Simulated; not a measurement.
# One arrangement of a pair

The pair of Cu⁺ (SMILES [Cu+], atom 1) and CH$_{2}$F$_{2}$ (SMILES FCF, atoms 2–6), both closed shells, in one local arrangement (a lower one may exist), relaxed at PBE0-D4/def2-TZVP:

Cu1  (0.916, 1.459, -1.435)
F2  (0.965, -0.471, -0.324)
C3  (-0.229, -0.364, 0.358)
F4  (-0.724, 0.855, -0.051)
H5  (-0.901, -1.152, 0.026)
H6  (-0.028, -0.328, 1.427)
(Å)

Computed with an electronic-structure code (basis: def2-TZVPPD, with def2-QZVPPD for the basis limit); correlated methods freeze the cores. The 3s and 3p shells of Cu and Zn are frozen; filled d shells are correlated. B3LYP uses VWN-RPA correlation. Extrapolation: Hartree–Fock as exp(−7.88 √X), correlation as X^−2.97. Interaction energies count from these two fragments, frozen as in the pair, with the counterpoise correction; negative means bound.

Q: What is the interaction energy by CCSD(T) at an estimated basis limit (MP2 extrapolated from triple and quadruple zeta, plus CCSD(T) − MP2 in triple zeta)? (Judge from chemistry; the value comes from the calculation.)

A: The calculation gives: -116.6 kJ/mol. Hartree–Fock alone gives -88.3 kJ/mol at the basis limit. It counts from the two fragments frozen as in the pair.

The same quantity by other methods in triple zeta, and each one's difference from that estimate:
```
   method  E_int (kJ/mol)  difference
   PBE-D4          -129.3       -12.7
revPBE-D4          -116.2         0.4
  BLYP-D4          -129.2       -12.5
r2SCAN-D4          -139.5       -22.8
   B97M-V          -134.6       -17.9
  PBE0-D4          -119.5        -2.9
 B3LYP-D4          -123.6        -6.9
 HSE06-D4          -119.0        -2.4
  wB97X-V          -118.7        -2.1
  wB97M-V          -119.1        -2.5
   B2PLYP          -114.4         2.2
       HF           -87.5        29.2
      MP2          -104.8        11.9
     CCSD          -103.5        13.1
  CCSD(T)          -106.4        10.3
```
Differences are method less estimate.

Energy to bend the free fragments (PBE0-D4 minima) into their shapes in the pair, CCSD(T)/def2-TZVPPD: CH$_{2}$F$_{2}$ 4.3 kJ/mol. This must be added to the interaction energy to get the binding energy from relaxed fragments.

Basis-set superposition shift (counterpoise-corrected less uncorrected): CCSD(T) 7.2; MP2 6.5; HF 1.6; PBE0-D4 1.9; wB97M-V 1.7 kJ/mol.

T1 diagnostic: at most 0.015.

For scale, one of the runs: CCSD(T)/def2-TZVPPD, 218 basis functions, launched by `dft run in.yaml --threads 4 --pin off --events-out ev --progress --plain --max-ram 9574MiB`. Hardware: 4 CPU threads of an Intel Xeon Platinum 8259CL, shared host. Wall time 85 s; peak host memory 3.4 GiB.
